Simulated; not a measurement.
Question: Species: Db11+. Configuration: [Rn] 5f8. All-electron calculation, Dirac Kohn-Sham, relativistic LDA (MacDonald-Vosko exchange, VWN5 correlation), spin-unpolarised, spherical densities, finite nucleus; open shells fill j = l - 1/2 first; Fermi nuclear charge, rms radius 5.96 fm (estimated from 0.836 A^(1/3) + 0.57 fm). Program: a radial shooting solver on a logarithmic mesh with Libxc functionals.

Spin-orbit splittings of the eigenvalues, e(l+1/2) - e(l-1/2), with zeta = 2 splitting/(2l+1) and mean radii in bohr:

shell  occ.  splitting (eV)  zeta (eV)  <r> j=l-1/2  <r> j=l+1/2
2p        6            7431       4954      0.03617      0.04826
3p        6            1773       1182       0.1117       0.1332
3d       10           328.9      131.6       0.1139       0.1200
4p        6               ?          ?       0.2540       0.2944
4d       10           85.38      34.15       0.2864       0.2977
4f       14           24.55      7.013       0.2778       0.2831
5p        6           136.7      91.13       0.5263       0.6057
5d       10           20.74      8.295       0.6456       0.6698
5f        8           4.250      1.214       0.7831       0.7971
6p        6           33.19      22.12        1.088        1.242

Estimate the 4p splitting.

Answer: 493.2 eV (zeta = 328.8 eV).

Timing: the run behind this took 0.15 s of wall time on one thread (processor not recorded).
